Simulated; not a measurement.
The gradient vanishes at this geometry of Cl2Si.

```xyz
3

Cl    -1.6362    -0.4160     0.0044
Si     0.0133     0.8817    -0.0073
Cl     1.6228    -0.4657     0.0029
```
Charge 0, spin multiplicity 1.

Is this stationary point a minimum or a saddle point for PBE/def2-TZVP, unrestricted? Give the evidence from the Hessian.

Minimum. Vibrational wavenumbers (cm⁻¹): 185, 492, 495. No other multiplicity that converged ends lower. At this point <S²> = 0.00.
